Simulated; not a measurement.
All-electron atom: the ruthenium ion Ru3+ in [Kr] 4d5. Method: Dirac Kohn-Sham, BLYP, spin-unpolarised, spherical densities, finite nucleus; open shells fill j = l - 1/2 first; Fermi nuclear charge, rms radius 4.4809 fm; computed with a radial shooting solver on a logarithmic mesh with Libxc functionals.

Unscreened Slater integrals over Kohn-Sham orbitals (cm^-1). Large and small components are both included.

integral,value
"F0(4d5/2,4d5/2)",136820
"F2(4d5/2,4d5/2)",68823
"F4(4d5/2,4d5/2)",45109
"F0(4d5/2,4d3/2)",137430
"F2(4d5/2,4d3/2)",69120
"G2(4d5/2,4d3/2)",69092
"G4(4d5/2,4d3/2)",45288
"F0(4d5/2,4p3/2)",153030
"F2(4d5/2,4p3/2)",75632
"G1(4d5/2,4p3/2)",94875
"G3(4d5/2,4p3/2)",58028
"F0(4d5/2,4p1/2)",154450
"G3(4d5/2,4p1/2)",57450
"F0(4d3/2,4d3/2)",138050
"F2(4d3/2,4d3/2)",69429
"F0(4d3/2,4p3/2)",153900
"F2(4d3/2,4p3/2)",76279
"G1(4d3/2,4p3/2)",95908
"G3(4d3/2,4p3/2)",58677
"F0(4d3/2,4p1/2)",155350
"G1(4d3/2,4p1/2)",95172
"F0(4p3/2,4p3/2)",176690
"F2(4p3/2,4p3/2)",92854
"F0(4p3/2,4p1/2)",178950
"G2(4p3/2,4p1/2)",93821
"F0(4p1/2,4p1/2)",181320

Time and hardware: the calculation behind this took 0.12 s of wall time on one thread (processor not recorded).
